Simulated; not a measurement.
Reactions of CH₇NO₂Si (`CO[SiH](N)O`).

Calculated with an electronic-structure code (gas phase, PBE0-D4/def2-TZVP geometries, no zero-point term in ΔE). CCSD(T)/CBS adds triple-zeta CCSD(T) − MP2 to the extrapolated MP2 energy (def2 sets, frozen cores). This one scheme is used for every species. Triplets are unrestricted, without spin–orbit coupling. def2 core potentials past Kr. For Te outer-core shells are correlated without core-valence functions, which leaves a few kJ/mol of doubt a bond. Each species was taken in one conformer, which may not be the lowest.

**Question.** Order these by ΔE at CCSD(T)/CBS, lowest first. (An estimate is asked.)
A. `CO[SiH](N)O` + H–F → `CO[SiH](N)F` + H₂O
B. `CO[SiH](N)O` + `OC(=S)[TeH]` → `COC(=S)[TeH]` + `N[SiH](O)O`
C. `CO[SiH](N)O` + HCl → `CO[SiH](N)Cl` + H₂O
D. `CO[SiH](N)O` + `N[SiH](Cl)N[SiH3]` → `CO[Si](N)(O)[SiH3]` + `N[SiH](N)Cl`
E. `CO[SiH](N)O` + H–F → `CO[SiH](O)F` + NH₃
F. `CO[SiH](N)O` → `CON` + `O[SiH]`
G. `CO[SiH](N)O` → `[CH2]` (triplet) + `N[SiH](O)O`

**Answer.** E (-92.3 kJ/mol), A (-46.7 kJ/mol), B (-20.9 kJ/mol), C (+0.3 kJ/mol), D (+61.1 kJ/mol), G (+377.3 kJ/mol), F (+589.3 kJ/mol).

Largest T1 diagnostic: 0.016, for `OC(=S)[TeH]`.

Wall-clock times of runs on species here: PBE0-D4/def2-TZVP vibrational analysis (14 runs), 0.8 s to 2.9 min each. They ran on 2 to 4 threads of various AMD EPYC and Arm Neoverse processors (where recorded). Some shared hosts; development build.
